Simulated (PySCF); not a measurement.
CH, charge +1, singlet, at a GFN2-xTB geometry (a state made from the parent by changing its charge).

Input for PySCF:
```python
from pyscf import gto, scf, dft, solvent

mol = gto.M(
    atom='''
C    -0.00000000   -0.00000000   -0.17147693
H     0.00000000    0.00000000    1.02886157
''',
    basis='6-31g',
    charge=1,
    verbose=3,
)

mf = dft.RKS(mol)
mf.xc = 'm062x'
mf = mf.PCM()
mf.with_solvent.method = 'COSMO'
mf.with_solvent.eps = 46.826
mf.kernel()
mf.analyze()
```

Q: What does this run give for the nuclear repulsion energy, HOMO energy?

A: 
| Property | Result |
|---|---|
| nuclear repulsion energy | 2.6451 Eh |
| HOMO energy | -14.19 eV |
